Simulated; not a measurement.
The structure below was handed to an optimiser as a first guess. H9Si4 (intended: SMILES [SiH3][Si]([SiH3])[SiH3]), bond Si3-H8 stretched by 0.9 A.

```xyz
13

Si    -0.6527     2.1453    -0.0324
Si     0.0102    -0.0394    -0.4212
Si     2.1318    -0.5680     0.3389
Si    -1.6134    -1.6880    -0.2911
H     -0.1077     3.0590    -1.0443
H     -0.2237     2.6902     1.2621
H     -2.1117     2.2949    -0.0736
H      3.7776     0.6770    -0.8201
H      2.4407    -1.9862     0.1356
H      2.3780    -0.3004     1.7636
H     -1.1879    -2.8605     0.4807
H     -1.9747    -2.1910    -1.6204
H     -2.8659    -1.2327     0.3220
```
Charge 0, spin multiplicity 2.

Q: Does this structure survive relaxation with B3LYP (VWN5)/def2-TZVP, unrestricted, and what comes out?

A: After 52 energy evaluations the energy has fallen by 55.0 kcal/mol and the intended bonds are there. Against the start: Newly counted as bonds: Si3–H8 (2.37 → 1.48 Å). The end point (C3v): minimum.

Final geometry:
```xyz
13

Si    -0.6643     2.1737    -0.3121
Si     0.0715    -0.0416    -0.4818
Si     2.2173    -0.4827     0.3424
Si    -1.5404    -1.6987    -0.1156
H      0.3751     3.0878    -0.8464
H     -0.9463     2.5641     1.0944
H     -1.9096     2.3486    -1.0997
H      3.1726     0.5207    -0.1888
H      2.6509    -1.8347    -0.0883
H      2.2679    -0.4306     1.8273
H     -1.0000    -3.0193    -0.5224
H     -2.7507    -1.4049    -0.9221
H     -1.9435    -1.7822     1.3129
```

At the end point <S²> = 0.75. Bonds are judged by distance (1.2 times the sum of covalent radii, 1.32 for bridging hydrogen, 1.5 where pieces are held stiffly; atoms across a flat four-ring of two O, N, S or halogen bridges, and doubly bridged s-block atoms, are not joined).
